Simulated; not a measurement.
C₈H₈O₂RuS⁺, that is Ru(C5H4Me)(CO)2(SH) with one electron fewer. The state is a doublet with charge 1. Geometry PBE-D4/def2-SVP, that of the neutral singlet.

Cartesian coordinates in Å:
```
Ru 0.727 0.175 0.615
C -1.022 -0.205 -0.886
C -1.707 -1.512 -1.130
C -1.408 0.789 0.081
C -0.516 1.916 -0.049
C 0.433 1.613 -1.080
C 0.120 0.298 -1.593
H -1.018 -2.249 -1.584
H -2.561 -1.364 -1.823
H -2.100 -1.943 -0.189
H -2.252 0.706 0.777
H -0.568 2.849 0.525
H 1.230 2.274 -1.439
H 0.652 -0.226 -2.397
C 0.875 0.643 2.403
O 0.940 0.963 3.521
C 2.562 -0.073 0.477
O 3.711 -0.215 0.352
S 0.457 -2.147 1.244
H 1.442 -2.293 2.174
```

In the def2 sets Ru takes a core potential; there is no spin–orbit coupling. LC-ωPBE has ω = 0.4 bohr⁻¹. Single mean-field runs in def2-TZVP are fitted with def2-universal-jkfit.

Q: Estimate the α-spin orbital energies around the gap (eV) with PBE-D4/def2-TZVP, BLYP-D4/def2-TZVP, PBE0-D4/def2-TZVP, BHLYP-D4/def2-TZVP, LC-ωPBE/def2-TZVP.

A: 
```csv
orbital,PBE-D4/def2-TZVP,BLYP-D4/def2-TZVP,PBE0-D4/def2-TZVP,BHLYP-D4/def2-TZVP,LC-ωPBE/def2-TZVP
HOMO−13,-14.89,-14.78,-16.48,-17.94,-19.34
HOMO−12,-14.68,-14.56,-16.19,-17.62,-19.01
HOMO−11,-14.60,-14.53,-16.15,-17.59,-18.96
HOMO−10,-14.52,-14.35,-16.02,-17.38,-18.90
HOMO−9,-14.11,-13.98,-15.57,-16.89,-18.34
HOMO−8,-13.90,-13.77,-15.34,-16.62,-18.12
HOMO−7,-13.24,-13.17,-14.69,-16.08,-17.42
HOMO−6,-12.78,-12.58,-14.11,-15.56,-17.21
HOMO−5,-12.55,-12.35,-14.05,-15.16,-16.85
HOMO−4,-12.07,-11.89,-13.33,-14.48,-15.86
HOMO−3,-12.06,-11.84,-13.25,-14.30,-15.84
HOMO−2,-11.49,-11.34,-12.79,-14.04,-15.35
HOMO−1,-10.80,-10.62,-11.86,-12.80,-14.30
HOMO,-10.52,-10.34,-11.79,-12.69,-14.25
LUMO,-7.27,-7.12,-6.35,-5.17,-4.13
LUMO+1,-6.54,-6.41,-5.52,-4.29,-3.20
LUMO+2,-5.85,-5.75,-4.86,-3.79,-2.55
LUMO+3,-5.61,-5.50,-4.57,-3.45,-2.16
LUMO+4,-5.54,-5.42,-4.44,-3.19,-2.01
LUMO+5,-5.50,-5.39,-4.34,-3.03,-1.86
β HOMO,-10.73,-10.56,-11.79,-12.64,-14.20
β LUMO,-9.73,-9.60,-8.94,-7.99,-6.79
```

Wall-clock times with 20 atoms in the input: BLYP-D4/def2-TZVP single point, 7 s; PBE-D4/def2-TZVP single point, 7.5 s; LC-wPBE/def2-TZVP single point, 8 s; BHLYP-D4/def2-TZVP single point, 8.5 s; PBE0-D4/def2-TZVP single point, 11 s. They ran on one NVIDIA H100 GPU, with 2 threads of AMD EPYC 7R13. Launch command: `dft run in.yaml --threads 2 --pin off --events-out ev --progress --plain --max-ram 32768MiB --backend cuda --devices 0, --max-vram 18GiB`. Each time covers all that its run computed. The hosts and some GPUs were shared, and the program was a development build.
